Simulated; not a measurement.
Cost and result for the atomization energy of C₃H₄BrF, SMILES `FC/C=C/Br` (9 atoms, 8 bonds).

```xyz
9

F    -1.6375    1.2851    0.7146
C    -0.5470    0.4623    0.9468
C     0.2654    0.3262   -0.2911
C     0.4892   -0.8516   -0.8477
Br    1.5429   -1.0914   -2.3805
H     0.0385    0.9235    1.7492
H    -0.9179   -0.5079    1.2887
H     0.6788    1.2339   -0.7188
H     0.0876   -1.7801   -0.4611
```

Charge 0, multiplicity 1. Correlated methods include outer-core shells of Br, which these sets cover unevenly. Scalar relativity is left out up to krypton. All single points use the PBE0-D4/def2-TZVP geometry. It is one conformer, not always the lowest. Program: an electronic-structure code. All runs use 4 threads of an AMD EPYC 7B13 on a shared host. Times are those of one run each, without the atoms' runs, and a repeat can differ threefold. Electronic energies, without spin–orbit coupling; frozen cores. CCSD(T)/CBS adds CCSD(T) − MP2 in def2-TZVPP to the MP2 limit, and its time is that of the two runs behind it. T1 = 0.010. With those shells the extrapolation isn't a true limit. B3LYP takes the VWN-RPA correlation (the form of Gaussian; ORCA's B3LYP/G). HSE06 is the plane-wave form, built on full-range PBE exchange.

CCSD(T)/CBS is a level of theory with its own doubt, some kJ/mol a heavy atom from the limit and from the frozen cores, so smaller differences don't rank the functionals.

```csv
level,functions,wall time
LDA (SPW92)/def2-TZVPP,228,1.1 s
BLYP-D4/def2-TZVPP,228,1.7 s
PBE-D4/def2-TZVPP (with forces),228,2 s
BHLYP-D4/def2-TZVPP,228,2.8 s
HSE06-D4/def2-TZVPP,228,2.9 s
B3LYP-D4/def2-TZVPP (with forces),228,3.7 s
B2PLYP/def2-TZVPP,228,4.5 s
PBE-QIDH/def2-TZVPP,228,4.7 s
CCSD(T)/def2-SVP,108,7 s
ωB97M-V/def2-TZVPP (with forces),228,8 s
MP2/def2-QZVPP,437,19 s
CCSD(T)/def2-TZVPP,228,2.2 min
CCSD(T)/CBS(def2),–,2.5 min
```

(1) What atomization energy does each give, and how far from CCSD(T)/CBS? (Best estimate.)

Results:

(1) The program gave:
```json
{"level": "LDA (SPW92)/def2-TZVPP", "atomization (kcal/mol)": "972.6", "difference from CCSD(T)/CBS": "138.7", "per bond": "17.3"}
{"level": "BLYP-D4/def2-TZVPP", "atomization (kcal/mol)": "835.2", "difference from CCSD(T)/CBS": "1.3", "per bond": "0.2"}
{"level": "PBE-D4/def2-TZVPP (with forces)", "atomization (kcal/mol)": "862.9", "difference from CCSD(T)/CBS": "29.0", "per bond": "3.6"}
{"level": "BHLYP-D4/def2-TZVPP", "atomization (kcal/mol)": "802.4", "difference from CCSD(T)/CBS": "-31.5", "per bond": "-3.9"}
{"level": "HSE06-D4/def2-TZVPP", "atomization (kcal/mol)": "843.2", "difference from CCSD(T)/CBS": "9.3", "per bond": "1.2"}
{"level": "B3LYP-D4/def2-TZVPP (with forces)", "atomization (kcal/mol)": "832.6", "difference from CCSD(T)/CBS": "-1.3", "per bond": "-0.2"}
{"level": "B2PLYP/def2-TZVPP", "atomization (kcal/mol)": "825.6", "difference from CCSD(T)/CBS": "-8.3", "per bond": "-1.0"}
{"level": "PBE-QIDH/def2-TZVPP", "atomization (kcal/mol)": "832.8", "difference from CCSD(T)/CBS": "-1.1", "per bond": "-0.1"}
{"level": "CCSD(T)/def2-SVP", "atomization (kcal/mol)": "794.0", "difference from CCSD(T)/CBS": "-39.9", "per bond": "-5.0"}
{"level": "ωB97M-V/def2-TZVPP (with forces)", "atomization (kcal/mol)": "834.2", "difference from CCSD(T)/CBS": "0.3", "per bond": "0.0"}
{"level": "MP2/def2-QZVPP", "atomization (kcal/mol)": "845.9", "difference from CCSD(T)/CBS": "12.0", "per bond": "1.5"}
{"level": "CCSD(T)/def2-TZVPP", "atomization (kcal/mol)": "812.6", "difference from CCSD(T)/CBS": "-21.3", "per bond": "-2.7"}
{"level": "CCSD(T)/CBS(def2)", "atomization (kcal/mol)": "833.9", "difference from CCSD(T)/CBS": "0.0", "per bond": "0.0"}
```

From BLYP to BHLYP (50 % exact exchange), in def2-TZVPP and without D4, the atomization energy moves by −28.5 kcal/mol: exact exchange takes away binding that semilocal exchange gives to molecules. Leaving LDA and LC-ωPBE aside and taking each functional with its dispersion term where it has one, the values spread over 60.5 kcal/mol, from BHLYP-D4 to PBE-D4. LDA lies +113.7 kcal/mol from PBE without D4, its usual overbinding. The D4 term adds +6.4 kcal/mol with B3LYP and +3.3 kcal/mol with PBE0; it sums over pairs of atoms, weighted by their polarisabilities, and B3LYP, whose exchange is more repulsive, gets the larger term.
